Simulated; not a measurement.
`[CH3][Ge]([OH])([OH])[Cl]` + H₂ → `[CH3][GeH]([OH])[Cl]` + H₂O at 600 K and 1 bar (hydrogenolysis of a Ge–O bond).

Isolated molecules relaxed with PBE0-D4/def2-TZVP; ΔE leaves out vibrations. CCSD(T)/CBS is the MP2 limit (def2-TZVPP, def2-QZVPP) plus CCSD(T) − MP2 in def2-TZVPP, frozen cores. This one scheme is used for every species. For Ge outer-core shells are correlated without core-valence functions, which leaves a few kJ/mol of doubt a bond. Scalar relativity is left out up to krypton. Each species was taken in one conformer, which may not be the lowest.

```json
{"species": "`[CH3][Ge]([OH])([OH])[Cl]`", "CCSD(T)/CBS energy (Eh)": "-2727.42264", "H − E (kJ/mol)": "240.8", "S (J/(mol·K))": "477.7"}
{"species": "H₂", "CCSD(T)/CBS energy (Eh)": "-1.17544", "H − E (kJ/mol)": "43.9", "S (J/(mol·K))": "150.8"}
{"species": "`[CH3][GeH]([OH])[Cl]`", "CCSD(T)/CBS energy (Eh)": "-2652.20691", "H − E (kJ/mol)": "214.4", "S (J/(mol·K))": "429.4"}
{"species": "H₂O", "CCSD(T)/CBS energy (Eh)": "-76.37941", "H − E (kJ/mol)": "76.8", "S (J/(mol·K))": "212.8"}
```

H − E and S are ideal-gas, rigid-rotor, harmonic terms from PBE0-D4/def2-TZVP, for one conformer and one mirror image of each species. For small species the MP2-based limit differs from directly extrapolated CCSD(T) by up to some mEh (0.8 for H₂); such offsets cancel only in part. 1 Eh = 2625.50 kJ/mol, R = 8.31446 J/(mol·K).

Problem. By hand: ΔE, ΔH, ΔS and ΔG.

Solution. ΔE = (-2652.20691) + (-76.37941) − (-2727.42264) − (-1.17544) = 0.01176 Eh = 30.9 kJ/mol. Δ(H − E) = 214.4 + 76.8 − 240.8 − 43.9 = 6.5, so ΔH = 37.4 kJ/mol. ΔS = 429.4 + 212.8 − 477.7 − 150.8 = 13.7 J/(mol·K). ΔG = 37.4 − 600 × (13.7)/1000 = 29.2 kJ/mol.

Problem. By hand: the equilibrium constant, and the temperature at which ΔG would vanish if ΔH and ΔS stayed fixed.

Solution. log₁₀ K = −ΔG/(RT ln 10) = -2.5. ΔG = 0 at ΔH/ΔS = 2730 K, far beyond where these terms or the molecules hold.

The number of gas molecules stays the same, so ΔS is small and ΔH decides. A doubt of 5 kJ/mol in ΔE shifts log₁₀ K by 0.4 here. Other conformers and mirror images would add mixing entropy, several J/(mol·K) or more a flexible species. These are equilibria of isolated gas molecules and say nothing of rates. Largest T1 diagnostic: 0.011 (customary marks: 0.02 for closed shells, 0.045 for open ones).

Wall times of runs on species here (2 to 10 atoms): CCSD(T)/def2-QZVPP single point (2 runs), 0.15 to 1.4 s each on 2 threads; PBE0-D4/def2-TZVPP single point (4 runs), 0.05 to 5.5 s each on 2 to 4 threads; PBE0-D4/def2-TZVP relaxation (4 runs), 0.15 to 51 s each on 2 to 4 threads; MP2/def2-QZVPP single point (2 runs), 18 to 27 s each on 4 threads; PBE0-D4/def2-TZVP vibrational analysis (4 runs), 0.15 s to 3.1 min each on 2 to 4 threads; CCSD(T)/def2-TZVPP single point (4 runs), 0.1 s to 5.1 min each on 2 to 4 threads. The processor was Arm Neoverse V2 (where recorded). Some hosts were shared, and the program was a development build.
